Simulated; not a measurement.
Trial structure: CH4N (intended: SMILES C[NH]), flat 2D drawing taken as the geometry.

```xyz
6

C      0.3913     0.0536     0.0000
N     -0.8155    -0.6432     0.0000
H      1.3466     0.6051     0.0000
H      0.9375    -0.8926     0.0000
H     -0.1612     1.0105     0.0000
H     -1.6986    -0.1334     0.0000
```
Charge 0, spin multiplicity 2.

Task: Where does a relaxation with PBE/def2-TZVP, unrestricted as run take it?

Result: After 62 energy evaluations the energy has fallen by 71.0 kcal/mol and it ends as a complex of CH3N + H (closest contact H5···H6 2.7 Å). Against the intended bonding: No longer counted as bonds: C1–H5 (1.10 → 3.67 Å). The end point (Cs): minimum of the loosely bound pieces.

Final geometry:
```xyz
6

C      0.4038    -0.7677     0.0002
N     -0.8665    -0.6904    -0.0011
H      1.0957     0.0940     0.0036
H      0.8704    -1.7635    -0.0022
H     -0.3336     2.8314    -0.0020
H     -1.1697     0.2961     0.0015
```

Another start of this set ends 34.9 kcal/mol lower at this level (the intended structure, SMILES C[NH]; Cs). At the end point <S²> = 0.75. Which piece holds the spin is not read from the run. Distances between the pieces and their soft modes are only loosely converged. Bonds are judged by distance (1.2 times the sum of covalent radii, 1.32 for bridging hydrogen, 1.5 where pieces are held stiffly; atoms across a flat four-ring of two O, N, S or halogen bridges, and doubly bridged s-block atoms, are not joined).
